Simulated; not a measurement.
Reactions of C$_{2}$H$_{7}$BFN, SMILES `CN(C)BF`.

Gas-phase electronic energies from the program, PBE0-D4/def2-TZVP geometries. CBS: MP2 limit from def2 TZ/QZ plus the TZ coupled-cluster correction, frozen cores. This one scheme is used for every species. def2 core potentials past Kr. For In, Se, Sn outer-core shells are correlated without core-valence functions, which leaves a few kJ/mol of doubt a bond. Scalar relativity is left out up to krypton. Each species was taken in one conformer, which may not be the lowest.

| reaction | CCSD(T)/CBS(def2) (kcal/mol) |
| --- | --- |
| `CN(C)BF` + `C#C[SeH]` → `C#C[Se]BF` + `CNC` | 18.4 |
| `CN(C)BF` + `C[NH][InH2]` → `C[N](C)[InH2]` + `CNBF` | 1.0 |
| `CN(C)BF` + `[F][Al]([F])[SH]` → `C[S][Al]([F])[F]` + `CNBF` | -0.2 |
| `CN(C)BF` + H₂Se → `FB[SeH]` + `CNC` | ? |
| `CN(C)BF` + `[CH3][SnH]([OH])[OH]` → `C[O][SnH]([CH3])[OH]` + `CNBF` | 10.2 |
| `CN(C)BF` + `CCO` → `CCOBF` + `CNC` | ? |
| `CN(C)BF` + `[F][AlH2]` → `F[BH][AlH][F]` + `CNC` | 46.2 |
| `CN(C)BF` + `O[SiH2]N[SiH2]Cl` → `CO[SiH2]N[SiH2]Cl` + `CNBF` | ? |
| `CN(C)BF` + CH₃OH → `COBF` + `CNC` | -1.1 |
| `CN(C)BF` + `O=C[SiH](O)O` → `O=CBF` + `CN(C)[SiH](O)O` | 18.0 |

(1) Fill in the missing values. (Estimate.)

Largest T1 diagnostic: 0.017, for `C[N](C)[InH2]`.

Answers

(1) The program gave: `CN(C)BF` + H₂Se → `FB[SeH]` + `CNC`: +18.2 kcal/mol; `CN(C)BF` + `CCO` → `CCOBF` + `CNC`: -1.4 kcal/mol; `CN(C)BF` + `O[SiH2]N[SiH2]Cl` → `CO[SiH2]N[SiH2]Cl` + `CNBF`: +8.1 kcal/mol.

Wall times of runs on species here (3 to 15 atoms): PBE0-D4/def2-TZVP relaxation (24 runs), 1.4 s to 2.2 min each on 2 to 4 threads, plus one NVIDIA H100 GPU for 3 of the runs; PBE0-D4/def2-TZVP vibrational analysis (20 runs), 3 s to 4.4 min each on 2 to 4 threads. They ran on various AMD EPYC, Arm Neoverse and Intel Xeon processors (where recorded). Some hosts and some GPUs were shared, and the program was a development build.
